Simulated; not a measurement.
Gas-phase electronic energies from the program, PBE0-D4/def2-TZVP geometries. CCSD(T)/CBS adds triple-zeta CCSD(T) − MP2 to the extrapolated MP2 energy (def2 sets, frozen cores). This one scheme is used for every species. Functionals use def2-TZVPP. B3LYP here is the variant with VWN-RPA as its local correlation; programs differ in this. For Se outer-core shells are correlated without core-valence functions, which leaves a few kJ/mol of doubt a bond. Scalar relativity is left out up to krypton. Each species was taken in one conformer, which may not be the lowest.

`O=C([SeH])O[SiH3]` + H₂S → `O=C(S)O[SiH3]` + H₂Se  (substitution at a C–Se bond)

`O=C([SeH])O[SiH3]`:

Z-matrix (Å, degrees):
```
Si
O 1 1.702
H 1 1.478 2 110.0
H 1 1.478 2 110.0 3 123.7
H 1 1.479 2 102.4 3 -118.1
C 2 1.330 1 116.9 3 -61.8
Se 6 1.917 2 113.8 1 180.0
O 6 1.197 2 124.4 1 -0.0
H 7 1.467 6 94.7 2 0.0
```

H₂S:

Cartesian coordinates in Å:
```
S -0.057 0.574 0.225
H 0.769 -0.449 0.489
H -0.711 -0.125 -0.714
```

`O=C(S)O[SiH3]`:

Cartesian coordinates in Å:
```
O 0.333 1.604 -0.740
C -0.080 1.121 0.278
S -0.592 2.111 1.644
O -0.196 -0.191 0.484
Si 0.281 -1.205 -0.795
H -0.931 1.084 2.438
H -0.561 -0.956 -1.983
H 0.028 -2.553 -0.240
H 1.718 -1.015 -1.086
```

H₂Se:

```xyz
3

Se   -0.052    0.100    0.675
H    -0.881    0.455   -0.482
H     0.933   -0.555   -0.193
```

Task: Is it downhill or uphill in electronic energy at CCSD(T)/CBS, and by how much? (Best estimate.)

Result: the program gave: Nearly level: ΔE = -0.3 kcal/mol.

Task: What do these levels give: PBE-D4, B3LYP-D4, ωB97X-V, r2SCAN, PBE0, B3LYP, SCS-MP2/def2-TZVPP, CCSD/def2-TZVPP, CCSD(T)/def2-TZVPP, SCS-MP2/def2-QZVPP, HF/CBS(def2), MP2/CBS(def2)? (Best estimate.)

Result: The calculation gave: PBE-D4 -0.4, B3LYP-D4 -0.3, ωB97X-V -0.9, r2SCAN -0.7, PBE0 -1.0, B3LYP -0.6, SCS-MP2/def2-TZVPP 0.3, CCSD/def2-TZVPP 0.0, CCSD(T)/def2-TZVPP 0.1, SCS-MP2/def2-QZVPP 0.0, HF/CBS(def2) -1.5, MP2/CBS(def2) 0.0 kcal/mol.

Largest T1 diagnostic among the species: 0.015.

In def2-TZVPP, CCSD(T) changes the Hartree–Fock value by +1.6 kcal/mol (the triples alone add +0.1 kcal/mol) and MP2 changes it by +1.9 kcal/mol.

Wall times of runs on species here (3 to 9 atoms): PBE-D4/def2-TZVPP single point (4 runs), 0.2 to 4.1 s each on 2 to 4 threads; B3LYP-D4/def2-TZVPP single point (4 runs), 0.25 to 8.5 s each on 2 to 4 threads; wB97X-V/def2-TZVPP single point (4 runs), 0.45 to 14 s each on 2 to 4 threads; CCSD(T)/def2-QZVPP single point (2 runs), 7.5 to 8 s each on 2 threads; PBE0-D4/def2-TZVP relaxation (4 runs), 0.6 to 65 s each on 2 to 4 threads; CCSD(T)/def2-TZVPP single point (4 runs), 0.3 s to 5.8 min each on 2 to 4 threads. They ran on various AMD EPYC and Arm Neoverse processors (where recorded). Some hosts were shared with other jobs. The program was a development build.
